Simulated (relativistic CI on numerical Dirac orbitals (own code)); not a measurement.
Method of calculation: Dirac-Coulomb-Breit CI, separate exchange-only KLI orbitals for each configuration, model QED, unscaled Slater integrals (own radial code, finite nucleus).

The strongest absorption lines from the ground level of an ion, among the configurations computed and to levels below about 303 eV (vacuum wavelength in nm, gf): 4.1638 (20), 4.1639 (27), 4.1655 (33), 4.2200 (0.62), 4.3008 (0.47), 5.1460 (3.3), 5.1898 (2.5), 5.2390 (1.9).

(1) Which ion is it?
A. Mc XLIII
B. Cn XXXVIII
C. Mc XLI
D. Og XLIV

Answers

(1) C. Mc XLI has 75 electrons and the ground level 4f14.5s2.5p6.5d7 4F_9/2; the strongest line goes to 4f14.5s2.5p6.5d6.5f 4G°_11/2. The pattern of lines fixes the number of electrons, and along that sequence the line energies rise steadily with the charge (about as its square where n changes within one kind of shell, about linearly where n is kept but much faster in heavy ions where fine structure, which grows about as Z⁴, sets the gap, and irregularly where shells cross), which fixes Z. Configurations outside the model, such as inner-shell arrays, can give stronger lines. At this charge energies of transitions that change n are usually good to better than 1 %, and those within a shell (Δn = 0) to a few per cent. Terms inside the open d or f shell come out 10 to 20 % too wide with unscaled integrals.

LS names give the leading component of a level, which can be under half, so a name can repeat, a term be missing and a line seem to break the LS rules.

Run time: the run behind this needed 3.8 s (wall time) on one thread (processor not recorded).
